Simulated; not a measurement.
```yaml
crystal:
  periodic: [false, false, false]
  atoms:
    - {symbol: C, position_ang: [0.197343, -1.219133, 0.964440]}
    - {symbol: O, position_ang: [0.471039, 0.075838, 0.477712]}
    - {symbol: Mo, position_ang: [-0.099461, 1.167511, -0.884530]}
    - {symbol: O, position_ang: [-1.179279, 0.314335, -1.835442]}
    - {symbol: O, position_ang: [1.207518, 1.592027, -1.839788]}
    - {symbol: F, position_ang: [-0.907887, 2.679807, -0.194229]}
    - {symbol: H, position_ang: [1.091405, -1.836130, 0.852773]}
    - {symbol: H, position_ang: [-0.633054, -1.674809, 0.418659]}
    - {symbol: H, position_ang: [-0.059224, -1.145748, 2.023402]}
basis:
  gaussian: {orbitals: def2-mTZVP}
magnetization: {spin_polarized: false, initial_magnetization: 2}
hamiltonian: {xc: {name: wB97}}
output: {forces: true}
```

```sh
$ dft run in.yaml --threads 4 --pin off --events-out ev --progress --plain --max-ram 10444MiB
```

It prints (some lines left out):

```
Functional definition: wB97
  name "wB97"
  cite "Chai & Head-Gordon, J. Chem. Phys. 128, 084106 (2008) doi:10.1063/1.2834918"
  cite "Becke, J. Chem. Phys. 107, 8554 (1997) doi:10.1063/1.475007"
  parameter omega = 0.4/bohr
  parameter cx1 = 1.13116
  parameter cx2 = -2.74915
  parameter cx3 = 12.0900
  parameter cx4 = -5.71642
  parameter css1 = -2.55352
  parameter css2 = 11.8926
  parameter css3 = -26.9452
  parameter css4 = 17.0927
  parameter cos1 = 3.99051
  parameter cos2 = -17.0066
  parameter cos3 = 1.07292
  parameter cos4 = 8.88211
  # The coefficients of nought are those of the uniform gas.
  exchange = spin_sum(e_x_unif_sr(omega)*poly(b97_u_x, 1, cx1, cx2, cx3, cx4)) + exact_x_lr(omega)
  correlation = spin_sum(e_c_pw_same_spin*poly(b97_u_same, 1, css1, css2, css3, css4))
      + integral(e_c_pw_opposite_spin*poly(b97_u_opposite, 1, cos1, cos2, cos3, cos4))
1210 factors; their error is unknown
506 factors; integrals over basis functions are off by at most 1.7e-5 eV
mean field evaluation 1: about -11784.5158 eV, gradient 9.2e1 eV
mean field evaluation 2: about -11702.9650 eV, gradient 2.3e2 eV
mean field evaluation 4: about -11795.5259 eV, gradient 5.0e1 eV
mean field evaluation 8: about -11800.4397 eV, gradient 7.3e0 eV
mean field evaluation 16: about -11800.8124 eV, gradient 1.3e-1 eV
mean field evaluation 32: about -11800.7743 eV, gradient 1.7e-2 eV
mean field -11800.77434869 eV, -433.6704584621 hartree, gradient 3.8e-6 eV, S^2 2.000000; 8 other end points of the search recorded, 0 dependent functions left out
the calculation of the forces begins
reference -11800.77433086 eV, -433.6704578069 hartree; 29, 27 occupied and 123, 125 virtual orbitals, 1210 factors
Total energy: -11800.77433086 eV, -433.6704578069 hartree
Atom 0 at     0.197343    -1.219133     0.964440 Å, force     0.158780    -0.176170    -0.142053 eV/Å
Atom 1 at     0.471039     0.075838     0.477712 Å, force     0.688239    -0.505765     1.563145 eV/Å
Atom 2 at    -0.099461     1.167511    -0.884530 Å, force    -2.854285    -0.110640     4.257852 eV/Å
Atom 3 at    -1.179279     0.314335    -1.835442 Å, force    -2.750018    -1.767707    -2.272795 eV/Å
Atom 4 at     1.207518     1.592027    -1.839788 Å, force     5.751901     1.517308    -4.041065 eV/Å
Atom 5 at    -0.907887     2.679807    -0.194229 Å, force    -0.932491     1.285716     0.600751 eV/Å
Atom 6 at     1.091405    -1.836130     0.852773 Å, force    -0.011078    -0.119172     0.031035 eV/Å
Atom 7 at    -0.633054    -1.674809     0.418659 Å, force    -0.027700    -0.085015    -0.019199 eV/Å
Atom 8 at    -0.059224    -1.145748     2.023402 Å, force    -0.023348    -0.038554     0.022328 eV/Å
Dipole moment:     0.140026    -0.463066     0.191879 e Å
```

Run time 48 s (4 threads of an Arm Neoverse V1 on a shared host); peak host memory 0.75 GiB.
